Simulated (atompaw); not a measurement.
**PBE PAW (atompaw) dataset for fluorine, non-relativistic all-electron reference.**

atompaw 4.2.0.5 was run on this input:

```
F 9
GGA-PBE loggrid 1500 logderivrange -4 5 226
2 2 0 0 0 0
2 0 1.75
2 1 5.25
0 0 0
c
v
v
2
1.75 1.60 1.15 1.60
y
-1.65
n
y
0.35
n
y
0.15
y
2.85
n
custom rrkj vanderbiltortho besselshape
3 1 vpsmatchnc
0.65
0.65
1.75
1.75
1.75
1.60
PWSCFOUT
UPFDX 0.0125d0 UPFXMIN -7.d0 UPFZMESH 9.d0
END
```

Command:

```bash
atompaw < F.input > F.log
```

Output (summary file):

```
Completed calculations for F (AE)

 Exchange-correlation type: GGA, Perdew-Burke-Ernzerhof

 Radial integration grid is logarithmic
 r0 =   8.4897475E-04 h =   7.6407728E-03   n =      1500 rmax =   8.0000000E+01

 Non-relativistic calculation

 AEatom converged in  26 iterations
   nz     =   9.00
   delta  =       6.806638942078E-17

 All Electron Orbital energies:
  n  l      occupancy      energy
  1  0      2.0000000E+00 -4.8714801E+01
  2  0      1.7500000E+00 -2.2005782E+00
  2  1      5.2500000E+00 -8.2534004E-01

 Total energy
   Total                    :     -198.95770949079727

 ---
 Completed calculations for F (SC)

 Exchange-correlation type: GGA, Perdew-Burke-Ernzerhof

 Radial integration grid is logarithmic
 r0 =   8.4897475E-04 h =   7.6407728E-03   n =      1500 rmax =   8.0000000E+01

 Non-relativistic calculation

 SCatom converged in   1 iterations
   nz     =   9.00
   delta  =       1.872207467944E-18

 Valence Electron Orbital energies:
  n  l      occupancy      energy
   2  0      1.7500000E+00 -2.2005782E+00
   2  1      5.2500000E+00 -8.2534004E-01

 Total energy
   Total                    :     -198.95770949082106
   Valence                  :      -58.68772190929234

 PAW parameters:
       lmax =            2
         rc =    1.7527160443013385
        irc =         1000
   rc_shape =    1.6113553190714831
    rc_vloc =    1.1510459742267116
    rc_core =    1.6113553190714831
   Vloc: VPS match (norm-conservation) with l= 3;e=   1.0000E+00
   Projector type: RRKJ pseudization + Vanderbilt ortho.
   Bessel compensation charge shape zeroed at   1.6114E+00

 Number of basis functions     6
 No.   n  nodes  l      Energy         Cp coeff         Occ
  1    2    1    0   -0.2200578E+01  0.9038465E+04  0.1750000E+01
  2  999    2    0   -0.1650000E+01  0.1580166E+02  0.0000000E+00
  3    2    0    1   -0.8253400E+00 -0.2928228E+01  0.5250000E+01
  4  999    1    1    0.3500000E+00 -0.1534864E+00  0.0000000E+00
  5  999    0    2    0.1500000E+00  0.5343153E+03  0.0000000E+00
  6  999    1    2    0.2850000E+01  0.1066587E+03  0.0000000E+00

 Eigenvalues of overlap operator (in the basis of projectors):
    1        6.40256122E-03
    2        2.14836630E-01
    3        4.73582405E+01
    4        1.42807981E+02
    5        4.68929157E+04
    6        7.13514189E+04

 Orbital leakage outside PAW augmentation regions
   orb  is_core?  %out_of_sphere
   1 0    T           0.00
   2 0    F           7.06
   2 1    F          13.98

 Summary of PAW energies
   Total valence energy     :    -58.68772245174704
   Smooth energy            :      5.87969643071402
   One center               :    -64.56741888246106
   Smooth kinetic           :     13.16162145141454
   Vloc energy              :     -6.33189529714449
   Smooth exch-corr         :     -4.83374604277572
   One-center xc            :    -15.53136746958415
```

The run took about 0.61 s on one core of a shared server CPU.
